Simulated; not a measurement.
# Nudged elastic band run: Zn12O

Input file:

```yaml
crystal:
  lattice:
    - [5.32, 0.0, 0.0]
    - [-3.99, 6.910883, 0.0]
    - [0.0, 0.0, 4.93696]
  atoms:
    - { symbol: Zn, position: [0.00722205, 0.02050792, 0.0050359] }
    - { symbol: Zn, position: [0.17789057, 0.2081244, 0.48546459] }
    - { symbol: Zn, position: [-0.05343287, 0.30575213, 0.07586745] }
    - { symbol: Zn, position: [0.18839795, 0.54084093, 0.51293363] }
    - { symbol: Zn, position: [-0.05522029, 0.69129021, -0.09228958] }
    - { symbol: Zn, position: [0.19072198, 0.87714583, 0.42691349] }
    - { symbol: Zn, position: [0.48379001, 0.00949056, -0.0414554] }
    - { symbol: Zn, position: [0.67067547, 0.21096822, 0.52026296] }
    - { symbol: Zn, position: [0.48522976, 0.34416146, -0.04777593] }
    - { symbol: Zn, position: [0.68657964, 0.5371614, 0.43312902] }
    - { symbol: Zn, position: [0.5317387, 0.71400501, 0.09987671] }
    - { symbol: Zn, position: [0.69625158, 0.88132683, 0.55749241] }
    - { symbol: O, position: [0.17031824, 0.55650669, 0.90997705] }
basis:
  ecutwfc: 420.0
kpoints:
  mp_grid: { grid: [4, 3, 3] }
hamiltonian:
  xc: pbe
scf:
  occupations: { method: gaussian, width: 0.1 }
  lower_state_search: "off"
neb:
  images: 3
  f_tol: 0.03
  initial_path: idpp
  max_iterations: 80
  optimiser: fire
  spring: 1.0
  final_atoms:
    - { symbol: Zn, position: [0.00521172, 0.01952808, -0.0045192] }
    - { symbol: Zn, position: [0.17617571, 0.20743495, 0.51402166] }
    - { symbol: Zn, position: [-0.05498313, 0.30485328, -0.07634995] }
    - { symbol: Zn, position: [0.18655285, 0.54016633, 0.48709612] }
    - { symbol: Zn, position: [-0.05642288, 0.69021167, 0.09036362] }
    - { symbol: Zn, position: [0.18776702, 0.87651519, 0.57121791] }
    - { symbol: Zn, position: [0.48175085, 0.00844417, 0.03999443] }
    - { symbol: Zn, position: [0.66885563, 0.21026252, 0.47906614] }
    - { symbol: Zn, position: [0.48342693, 0.3431081, 0.04667291] }
    - { symbol: Zn, position: [0.685076, 0.53649524, 0.56571441] }
    - { symbol: Zn, position: [0.5303954, 0.71294834, -0.10018904] }
    - { symbol: Zn, position: [0.6933686, 0.88089547, 0.4431451] }
    - { symbol: O, position: [0.16910211, 0.5555593, 1.089723] }
  order_check: true
```

Run as:

```bash
$ dft run input.yaml --threads 4 --pin off --max-ram 10240MiB --backend cpu --events-out ev --progress --plain --runs-dir out
```

Output, in part (warnings, iteration lines):

```
NEB end point (image 0): max|allowed force component| = 7.821e-3 eV/Å (the criterion of neb.relax_end_points is 1.000e-2)
NEB end point (image 4): max|allowed force component| = 9.694e-3 eV/Å (the criterion of neb.relax_end_points is 1.000e-2)
NEB iter   1: max|band force component| = 1.480e0 eV/Å  barrier→ = 0.6923 eV  barrier← = 0.6923 eV  Δτ_max = 0.0214 Å  (47 SCF iters)
NEB iter   2: max|band force component| = 9.105e-1 eV/Å  barrier→ = 0.6181 eV  barrier← = 0.6180 eV  Δτ_max = 0.0346 Å  (21 SCF iters)
NEB iter   3: max|band force component| = 6.411e-1 eV/Å  barrier→ = 0.5626 eV  barrier← = 0.5626 eV  Δτ_max = 0.0336 Å  (21 SCF iters)
NEB iter   4: max|band force component| = 1.225e0 eV/Å  barrier→ = 0.5427 eV  barrier← = 0.5427 eV  Δτ_max = 0.0200 Å  (21 SCF iters)
NEB iter   5: max|band force component| = 6.025e-1 eV/Å  barrier→ = 0.5109 eV  barrier← = 0.5109 eV  Δτ_max = 0.0295 Å  (21 SCF iters)
NEB iter   6: max|band force component| = 4.831e-1 eV/Å  barrier→ = 0.4983 eV  barrier← = 0.4983 eV  CI = image 2  Δτ_max = 0.0075 Å  (21 SCF iters)
NEB iter   7: max|band force component| = 3.085e-1 eV/Å  barrier→ = 0.4912 eV  barrier← = 0.4911 eV  CI = image 2  Δτ_max = 0.0121 Å  (17 SCF iters)
NEB iter   8: max|band force component| = 2.065e-1 eV/Å  barrier→ = 0.4827 eV  barrier← = 0.4827 eV  CI = image 2  Δτ_max = 0.0120 Å  (18 SCF iters)
[... lines left out ...]
NEB iter  80: max|band force component| = 9.792e-1 eV/Å  barrier→ = 4.6752 eV  barrier← = 4.6752 eV  CI = image 1  Δτ_max = 0.0531 Å  (21 SCF iters)
Error: NEB band did not converge after 80 iterations: max|band force component| = 9.79e-1 eV/Å (threshold 3.0e-2); raise `neb.max_iterations` in a new run, which can start from the last band evaluated (`neb.initial_path`, with `crystal.atoms` and `neb.final_atoms` set to its first and last images), …
```

The run ended unconverged. The band didn't meet its force threshold, so its energies are provisional: the largest band force was still 0.98 eV/Å, and over the last iterations the top moved between 4.68 and 4.97 eV. Neighbouring images lie up to 4.3 Å apart, so the band is torn or far too coarse. Limits of this set-up: coarse k mesh, a small cell, in which the defect meets its images, a typed lattice constant that wasn't relaxed here.

Final band:

```
image  path coordinate (Å)  energy (eV)
    0                 0.00         0.00
    1                 3.93         4.68
    2                 7.07         2.12
    3                11.40         2.70
    4                15.38         0.00
```

Run time: 27 min on 4 threads of Intel(R) Xeon(R) Platinum 8488C (Sapphire Rapids), on a shared host, peak memory 1.8 GiB.
